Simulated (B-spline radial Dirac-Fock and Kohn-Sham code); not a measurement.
## Relativistic shifts of the levels of Pu⁴⁺

System: Pu⁴⁺ in the configuration [Rn] 5f4.

Both columns are ΔSCF binding energies of the configuration average from a radial B-spline solver: non-relativistic Hartree-Fock with a point nucleus, and Dirac-Fock with a finite nucleus and the Coulomb interaction alone, averaged over the two j levels with weights 2j+1.

```tsv
shell	Hartree-Fock (eV)	Dirac-Fock (eV)	shift (eV)	shift (%)
1s	105704.8	122625.6	+16920.74	+16.01
2s	18589.0	23275.5	+4686.49	+25.21
2p	17972.9	19589.3	+1616.42	+8.99
3s	4807.6	6016.2	+1208.53	+25.14
3p	4505.7	4969.1	+463.35	+10.28
3d	3947.6	3915.6	-32.02	-0.81
4s	1294.0	1623.8	+329.77	+25.48
4p	1152.5	1272.6	+120.02	+10.41
4d	890.2	876.6	-13.63	-1.53
4f	524.8	482.1	-42.72	-8.14
5s	329.5	409.3	+79.77	+24.21
5p	271.6	295.7	+24.10	+8.87
5d	168.5	161.1	-7.46	-4.43
5f	56.62	47.95	-8.66	-15.30
6s	83.11	99.07	+15.97	+19.22
6p	63.53	67.10	+3.57	+5.62
```

Relativity binds 1s, 2s, 2p, 3s, 3p, 4s, 4p, 5s, 5p, 6s, 6p more strongly, among those listed most of all 4s in relative terms, and 3d, 4d, 4f, 5d, 5f more weakly, because the contracted s and p shells screen the nucleus better.

Values without a named source are computed, but for edge energies of neutral atoms, which are taken from tables.
